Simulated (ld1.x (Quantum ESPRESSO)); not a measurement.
# Building the TM potential for copper (LDA (PZ), scalar-relativistic).

The input file (ld1.x (Quantum ESPRESSO) 7.5):

```
&input
   title='Cu', zed=29., rel=1, dft='PZ', iswitch=3,
   config='[Ar] 3d10 4s0.5 4p0.5',
   nld=3, rlderiv=2.35, eminld=-2.0, emaxld=5.0, deld=0.02
 /
 &inputp
   pseudotype=2, tm=.true., lloc=-1, rcloc=1.60,
   nlcc=.false.,
   file_pseudopw='Cu.UPF', file_wfcaegen='ae.wfc', file_wfcncgen='nc.wfc', file_beta='beta', file_chi='chi'
 /
3
4S  1  0   0.50   0.00  1.65  1.65  0.0
4P  2  1   0.50   0.00  2.15  2.15  0.0
3D  3  2  10.00   0.00  1.00  1.00  0.0
 &test
   configts(1)='3d10 4s0.5 4p0.5'
 /
```

Command:

```bash
ld1.x < Cu.in > Cu.out
```

The program printed (shortened: banner, matrices, multipoles, cross overlaps and the repeated all-electron block are left out):

```
Program LD1 v.7.5
     --------------------------- All-electron run ----------------------------

     Cu
     scalar relativistic calculation

     atomic number is 29.00
     dft =PZ   lsd =0 sic =0 latt =0  beta=0.20 tr2=1.0E-14
     Exchange-correlation= PZ
                           (   1   1   0   0   0   0   0)
     mesh =1199 r(mesh) = 100.25372 a.u. xmin = -7.00 dx = 0.01250
     1 Ry =  13.60569312 eV, c = 137.03599908

     n l     nl                  e(Ry)          e(Ha)          e(eV)
     1 0     1S 1( 2.00)      -649.3238      -324.6619     -8834.5007
     2 0     2S 1( 2.00)       -78.0153       -39.0076     -1061.4516
     2 1     2P 1( 6.00)       -67.4344       -33.7172      -917.4916
     3 0     3S 1( 2.00)        -8.4725        -4.2362      -115.2736
     3 1     3P 1( 6.00)        -5.3773        -2.6887       -73.1625
     3 2     3D 1(10.00)        -0.4734        -0.2367        -6.4408
     4 0     4S 1( 0.50)        -0.4163        -0.2082        -5.6644
     4 1     4P 1( 0.50)        -0.1035        -0.0518        -1.4087

     final scf error:  6.8E-15 reached in  32 iterations

     Etot =   -3304.365520 Ry,   -1652.182760 Ha,  -44958.183237 eV

     Ekin =    3352.137940 Ry,    1676.068970 Ha,   45608.160122 eV
     Encl =   -7959.707624 Ry,   -3979.853812 Ha, -108297.339276 eV
     Eh   =    1432.933706 Ry,     716.466853 Ha,   19496.056273 eV
     Exc  =    -129.729543 Ry,     -64.864772 Ha,   -1765.060357 eV

     normalization and overlap integrals

     s(1S/1S) =  1.000000  <r> =   0.0522  <r2> =    0.0037  r(max) =   0.0341
     s(2S/2S) =  1.000000  <r> =   0.2357  <r2> =    0.0655  r(max) =   0.1960
     s(2P/2P) =  1.000000  <r> =   0.2066  <r2> =    0.0524  r(max) =   0.1585
     s(3S/3S) =  1.000000  <r> =   0.7135  <r2> =    0.5893  r(max) =   0.6112
     s(3P/3P) =  1.000000  <r> =   0.7505  <r2> =    0.6676  r(max) =   0.6189
     s(3D/3D) =  1.000000  <r> =   1.0380  <r2> =    1.5294  r(max) =   0.6036
     s(4S/4S) =  1.000000  <r> =   2.8383  <r2> =    9.4943  r(max) =   2.2149
     s(4P/4P) =  1.000000  <r> =   4.6718  <r2> =   26.7737  r(max) =   3.3879

     ------------------------ End of All-electron run ------------------------

     --------------------- Generating NC pseudopotential ---------------------

      Generating local potential from pseudized AE potential:
      Matching radius rcloc =   1.6000

      Local pseudo, rcloc= 1.580 Estimated cut-off energy=     9.88 Ry

      Wfc   4S  rcut= 1.661  Using Troullier-Martins method

      Wfc   4P  rcut= 2.133  Using Troullier-Martins method

      Wfc   3D  rcut= 1.008  Using Troullier-Martins method

     ------------------- End of pseudopotential generation -------------------

     Computing logarithmic derivative in   2.34310
     Computing logarithmic derivative in   2.34310
     Computing the partial wave expansion
     R is outside the sphere for l=    0 j= 0.00
     R is outside the sphere for l=    1 j= 0.00
     R is outside the sphere for l=    2 j= 0.00

     ---------------------- Testing the pseudopotential ----------------------

     Cu
     scalar relativistic calculation

     atomic number is 29.00   valence charge is 11.00
     dft =PZ   lsd =0 sic =0 latt =0  beta=0.20 tr2=1.0E-14
     mesh =1199 r(mesh) = 100.25372 xmin = -7.00 dx = 0.01250

     n l     nl             e AE (Ry)        e PS (Ry)    De AE-PS (Ry)
     3 2     3D   1(10.00)       -0.47339       -0.47339        0.00000
     1 0     4S   1( 0.50)       -0.41633       -0.41633       -0.00000
     2 1     4P   1( 0.50)       -0.10354       -0.10354       -0.00000

     eps = 3.6E-15  iter =  6

     Etot =   -3304.365520 Ry,   -1652.182760 Ha,  -44958.183237 eV
     Etotps =   -98.681026 Ry,     -49.340513 Ha,   -1342.623752 eV

     Ekin =     163.095510 Ry,      81.547755 Ha,    2219.027454 eV
     Encl =    -239.538195 Ry,    -119.769098 Ha,   -3259.083176 eV
     Ehrt =      98.513262 Ry,      49.256631 Ha,    1340.341205 eV
     Ecxc =     -15.362368 Ry,      -7.681184 Ha,    -209.015662 eV
     Epseu=    -105.389234 Ry,     -52.694617 Ha,   -1433.893574 eV

     ---------------------- End of pseudopotential test ----------------------
```

Generation and configuration tests took about 1.9 s on one core of a shared server CPU.

Transferability test of the new file with ld1.x, input:

```
&input
   title='Cu', zed=29., rel=1, dft='PZ', iswitch=2,
   config='[Ar] 3d10 4s0.5 4p0.5'
 /
 &test
   file_pseudo='Cu.UPF', nconf=10,
   configts(1)='3d10 4s0.5 4p0.5',
   configts(2)='3d10 4s1 4p0',
   configts(3)='3d10 4s0 4p0',
   configts(4)='3d9 4s0 4p0',
   configts(5)='3d8 4s0 4p0',
   configts(6)='3d9 4s1 4p0',
   configts(7)='3d9 4s1 4p1',
   configts(8)='3d10 4s0 4p1',
   configts(9)='3d10 4s0.5 4p0.5', lsdts(9)=1,
   configts(10)='3d10 4s1 4p0', lsdts(10)=1
 /
```

```bash
ld1.x < Cu.test.in > Cu.test.out
```

Pseudopotential blocks of its output, shortened (energy terms left out; the distinct warnings before each block abridged to one line each):

```
     ---------------------- Testing the pseudopotential ----------------------

     n l     nl             e AE (Ry)        e PS (Ry)    De AE-PS (Ry)
     3 2     3D   1(10.00)       -0.47339       -0.47339        0.00000
     1 0     4S   1( 0.50)       -0.41633       -0.41633       -0.00000
     2 1     4P   1( 0.50)       -0.10354       -0.10354       -0.00000

     eps = 2.7E-15  iter = 10

     Etot =   -3304.365520 Ry,   -1652.182760 Ha,  -44958.183237 eV
     Etotps =   -98.681026 Ry,     -49.340513 Ha,   -1342.623751 eV

     ---------------------- End of pseudopotential test ----------------------

          ---------------------- Testing the pseudopotential ----------------------

     n l     nl             e AE (Ry)        e PS (Ry)    De AE-PS (Ry)
     3 2     3D   1(10.00)       -0.39133       -0.39231        0.00098
     1 0     4S   1( 1.00)       -0.35756       -0.35735       -0.00021
     2 1     4P   1( 0.00)       -0.05769       -0.05761       -0.00009

     eps = 3.2E-16  iter = 10

     Etot =   -3304.518170 Ry,   -1652.259085 Ha,  -44960.260135 eV
     Etotps =   -98.833664 Ry,     -49.416832 Ha,   -1344.700508 eV
     dEtot_ae =      -0.152649 Ry
     dEtot_ps =      -0.152639 Ry,   Delta E=      -0.000010 Ry

     ---------------------- End of pseudopotential test ----------------------

          ---------------------- Testing the pseudopotential ----------------------

     n l     nl             e AE (Ry)        e PS (Ry)    De AE-PS (Ry)
     3 2     3D   1(10.00)       -1.02947       -1.02650       -0.00297
     1 0     4S   1( 0.00)       -0.89362       -0.89491        0.00129
     2 1     4P   1( 0.00)       -0.48749       -0.48878        0.00130

     eps = 1.9E-16  iter =  9

     Etot =   -3303.898252 Ry,   -1651.949126 Ha,  -44951.825730 eV
     Etotps =   -98.213300 Ry,     -49.106650 Ha,   -1336.260024 eV
     dEtot_ae =       0.467268 Ry
     dEtot_ps =       0.467725 Ry,   Delta E=      -0.000457 Ry

     ---------------------- End of pseudopotential test ----------------------

          ---------------------- Testing the pseudopotential ----------------------

     n l     nl             e AE (Ry)        e PS (Ry)    De AE-PS (Ry)
     3 2     3D   1( 9.00)       -2.20362       -2.21170        0.00808  !
     1 0     4S   1( 0.00)       -1.65738       -1.66230        0.00491
     2 1     4P   1( 0.00)       -1.13097       -1.12961       -0.00136

     eps = 9.1E-15  iter =  9

     Etot =   -3302.304289 Ry,   -1651.152145 Ha,  -44930.138757 eV
     Etotps =   -96.618481 Ry,     -48.309241 Ha,   -1314.561406 eV
     dEtot_ae =       2.061231 Ry
     dEtot_ps =       2.062544 Ry,   Delta E=      -0.001313 Ry

     ---------------------- End of pseudopotential test ----------------------

          Warning: n=1, l=0 expected 0 nodes, found 1
     Warning: n=3, l=2 expected 0 nodes, found 1
     ---------------------- Testing the pseudopotential ----------------------

     n l     nl             e AE (Ry)        e PS (Ry)    De AE-PS (Ry)
     3 2     3D   1( 8.00)       -3.61951       -3.66537        0.04586  !
     1 0     4S   1( 0.00)       -2.54486       -2.70694        0.16208  !
     2 1     4P   1( 0.00)       -1.91208       -1.92023        0.00815  !

     eps = 1.9E-15  iter =  9

     Etot =   -3299.411094 Ry,   -1649.705547 Ha,  -44890.774829 eV
     Etotps =   -93.700621 Ry,     -46.850310 Ha,   -1274.861891 eV
     dEtot_ae =       4.954427 Ry
     dEtot_ps =       4.980405 Ry,   Delta E=      -0.025978 Ry

     ---------------------- End of pseudopotential test ----------------------

          ---------------------- Testing the pseudopotential ----------------------

     n l     nl             e AE (Ry)        e PS (Ry)    De AE-PS (Ry)
     3 2     3D   1( 9.00)       -1.41147       -1.41336        0.00189
     1 0     4S   1( 1.00)       -1.02415       -1.01992       -0.00423
     2 1     4P   1( 0.00)       -0.58100       -0.57588       -0.00512  !

     eps = 6.0E-15  iter = 15

     Etot =   -3303.643421 Ry,   -1651.821710 Ha,  -44948.358573 eV
     Etotps =   -97.956550 Ry,     -48.978275 Ha,   -1332.766764 eV
     dEtot_ae =       0.722100 Ry
     dEtot_ps =       0.724475 Ry,   Delta E=      -0.002376 Ry

     ---------------------- End of pseudopotential test ----------------------

          ---------------------- Testing the pseudopotential ----------------------

     n l     nl             e AE (Ry)        e PS (Ry)    De AE-PS (Ry)
     3 2     3D   1( 9.00)       -0.86955       -0.87977        0.01022  !
     1 0     4S   1( 1.00)       -0.54219       -0.53997       -0.00223
     2 1     4P   1( 1.00)       -0.16621       -0.16423       -0.00198

     eps = 5.3E-16  iter = 15

     Etot =   -3304.008496 Ry,   -1652.004248 Ha,  -44953.325676 eV
     Etotps =   -98.318069 Ry,     -49.159035 Ha,   -1337.685482 eV
     dEtot_ae =       0.357024 Ry
     dEtot_ps =       0.362956 Ry,   Delta E=      -0.005932 Ry

     ---------------------- End of pseudopotential test ----------------------

          ---------------------- Testing the pseudopotential ----------------------

     n l     nl             e AE (Ry)        e PS (Ry)    De AE-PS (Ry)
     3 2     3D   1(10.00)       -0.54411       -0.54313       -0.00098
     1 0     4S   1( 0.00)       -0.46441       -0.46449        0.00008
     2 1     4P   1( 1.00)       -0.13637       -0.13641        0.00004

     eps = 8.8E-15  iter = 21

     Etot =   -3304.205276 Ry,   -1652.102638 Ha,  -44956.003006 eV
     Etotps =   -98.520751 Ry,     -49.260376 Ha,   -1340.443107 eV
     dEtot_ae =       0.160244 Ry
     dEtot_ps =       0.160274 Ry,   Delta E=      -0.000030 Ry

     ---------------------- End of pseudopotential test ----------------------

          ---------------------- Testing the pseudopotential ----------------------

     n l     nl             e AE (Ry)        e PS (Ry)    De AE-PS (Ry)
     3 2     3D   1( 5.00)       -0.46981       -0.46860       -0.00121
     1 0     4S   1( 0.50)       -0.43253       -0.43293        0.00040
     2 1     4P   1( 0.50)       -0.11655       -0.11666        0.00012
     3 2     3D   2( 5.00)       -0.46232       -0.46342        0.00110
     1 0     4S   2( 0.00)       -0.38393       -0.38319       -0.00074
     2 1     4P   2( 0.00)       -0.07554       -0.07521       -0.00033

     eps = 6.4E-15  iter = 11

     Etot =   -3304.376169 Ry,   -1652.188085 Ha,  -44958.328120 eV
     Etotps =   -98.691868 Ry,     -49.345934 Ha,   -1342.771264 eV
     dEtot_ae =      -0.010649 Ry
     dEtot_ps =      -0.010842 Ry,   Delta E=       0.000193 Ry

     ---------------------- End of pseudopotential test ----------------------

          ---------------------- Testing the pseudopotential ----------------------

     n l     nl             e AE (Ry)        e PS (Ry)    De AE-PS (Ry)
     3 2     3D   1( 5.00)       -0.39215       -0.39176       -0.00038
     1 0     4S   1( 1.00)       -0.37955       -0.37992        0.00037
     2 1     4P   1( 0.00)       -0.07165       -0.07173        0.00009
     3 2     3D   2( 5.00)       -0.38135       -0.38364        0.00228
     1 0     4S   2( 0.00)       -0.32405       -0.32291       -0.00114
     2 1     4P   2( 0.00)       -0.03555       -0.03512       -0.00044

     eps = 7.5E-15  iter = 16

     Etot =   -3304.531666 Ry,   -1652.265833 Ha,  -44960.443764 eV
     Etotps =   -98.847531 Ry,     -49.423766 Ha,   -1344.889179 eV
     dEtot_ae =      -0.166146 Ry
     dEtot_ps =      -0.166506 Ry,   Delta E=       0.000360 Ry

     ---------------------- End of pseudopotential test ----------------------
```
